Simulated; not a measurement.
The mean radii <r> (bohr) of the occupied orbitals of an atom or ion are listed with their occupations. Method: scalar-relativistic Kohn-Sham, LB94 model potential, spin-polarised, spherical densities, finite nucleus; Fermi nuclear charge, rms radius of each element as measured or else 0.836 A^(1/3) + 0.57 fm; computed with a radial shooting solver on a logarithmic mesh with Libxc functionals.

| orbital | occ. | <r> |
|---|---|---|
| 1s up | 1 | 0.01278 |
| 1s down | 1 | 0.01278 |
| 2s up | 1 | 0.05319 |
| 2s down | 1 | 0.05321 |
| 2p up | 3 | 0.04999 |
| 2p down | 3 | 0.05001 |
| 3s up | 1 | 0.1307 |
| 3s down | 1 | 0.1306 |
| 3p up | 3 | 0.1331 |
| 3p down | 1 | 0.1330 |

Name the element and its charge. Open shells, if any, are filled with parallel spins first.

Answer. Z = 96, curium, charge +80: Cm80+ in [Ne] 3s2 3p4. The 1s radius gives Z: for a bare nucleus <r> = (2 gamma + 1)/(2Z) with gamma = sqrt(1 - (Z/c)^2), 0.01264 bohr for Z = 96, and screening makes it slightly larger (0.01278 here). The occupations add up to 16, and the charge is Z minus that.

Time and hardware: the run behind this needed 0.12 s (wall time) on one thread (processor not recorded).
